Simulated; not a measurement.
Consider the ligand exchange at the Si–C bond: `BOC([SiH3])[SiH3]` + `[CH3][In]([OH])[F]` → `[CH3][In]([F])[O][SiH3]` + `BOC[SiH3]`.

Calculated with an electronic-structure code (gas phase, PBE0-D4/def2-TZVP geometries, no zero-point term in ΔE). CCSD(T)/CBS is the MP2 limit (def2-TZVPP, def2-QZVPP) plus CCSD(T) − MP2 in def2-TZVPP, frozen cores. DFT in def2-TZVPP. def2 core potentials past Kr. For In outer-core shells are correlated without core-valence functions, which leaves a few kJ/mol of doubt a bond. Each species was taken in one conformer, which may not be the lowest.

`BOC([SiH3])[SiH3]`:

```xyz
14

B    -1.132    1.625    1.331
O    -0.121    0.813    0.985
C    -0.178   -0.034   -0.173
Si   -0.062   -1.837    0.391
Si    1.197    0.480   -1.368
H    -0.976    2.286    2.315
H    -2.132    1.660    0.664
H    -1.141    0.099   -0.687
H    -1.172   -2.131    1.335
H    -0.174   -2.715   -0.805
H     1.239   -2.078    1.064
H     1.026    1.911   -1.730
H     1.100   -0.362   -2.590
H     2.524    0.283   -0.733
```

`[CH3][In]([OH])[F]`:

```xyz
8

C    -0.416    0.133    1.304
In   -0.127   -0.182   -0.778
O     1.387   -0.007   -2.033
F    -1.641   -0.794   -1.848
H    -0.233    1.180    1.545
H    -1.443   -0.131    1.553
H     0.276   -0.491    1.870
H     2.197    0.292   -1.614
```

`[CH3][In]([F])[O][SiH3]`:

Cartesian coordinates in Å:
```
C -1.261 -1.802 -0.637
In 0.527 -1.141 0.290
F 1.885 -2.340 1.001
O 1.186 0.685 0.628
Si 0.709 2.211 0.341
H -1.563 -1.082 -1.396
H -1.090 -2.780 -1.084
H -2.040 -1.878 0.121
H 0.509 2.949 1.619
H 1.724 2.935 -0.472
H -0.586 2.244 -0.410
```

`BOC[SiH3]`:

Cartesian coordinates in Å:
```
B -1.535 0.015 1.418
O -0.513 0.661 0.840
C 0.651 -0.017 0.378
Si 0.771 0.095 -1.508
H -2.472 0.679 1.753
H -1.484 -1.176 1.579
H 1.523 0.459 0.837
H 0.638 -1.065 0.699
H -0.412 -0.566 -2.117
H 0.821 1.516 -1.935
H 2.012 -0.601 -1.943
```

CCSD(T)/CBS gives -116.1 kJ/mol.

Another level gave -121.5 kJ/mol. Which?
A. BHLYP-D4/def2-TZVPP
B. r2SCANh/def2-TZVPP
C. CCSD/def2-TZVPP
D. revPBE/def2-TZVPP

C. CCSD/def2-TZVPP -121.5, r2SCANh -115.8, BHLYP-D4 -126.1, revPBE -102.5 kJ/mol.

Largest T1 diagnostic among the species: 0.016.

Leaving LDA and LC-ωPBE aside and taking each functional with its dispersion term where it has one, the values, not all of them listed here, spread over 33.1 kJ/mol, from BHLYP-D4 to revPBE-D4. LDA lies +4.3 kJ/mol from PBE without D4. From r2SCAN to r2SCAN0 (25 % exact exchange), in def2-TZVPP and without D4, ΔE moves by −5.1 kJ/mol.

CCSD(T)/CBS has its own doubt, a few kJ/mol and more with outer-core shells, so smaller differences from it don't rank the levels.

Wall times of runs on species here (8 to 14 atoms): revPBE-D4/def2-TZVPP single point (4 runs), 2.4 to 6 s each on 2 to 4 threads; LC-wPBE/def2-TZVPP single point (3 runs), 3.5 to 8 s each on 2 to 4 threads; BHLYP-D4/def2-TZVPP single point (4 runs), 3.2 to 12 s each on 2 to 4 threads; MP2/def2-QZVPP single point (4 runs), 6 to 35 s each on 2 to 4 threads, plus one NVIDIA H100 GPU for one of the runs; PBE0-D4/def2-TZVP relaxation (4 runs), 24 s to 1.8 min each on 2 to 4 threads, plus one NVIDIA H100 GPU for one of the runs; CCSD(T)/def2-TZVPP single point (4 runs), 6.5 s to 17 min each on 2 to 4 threads, plus one NVIDIA H100 GPU for one of the runs. They ran on Arm Neoverse V1 or Arm Neoverse V2 (where recorded). Some hosts and some GPUs were shared, and the program was a development build.
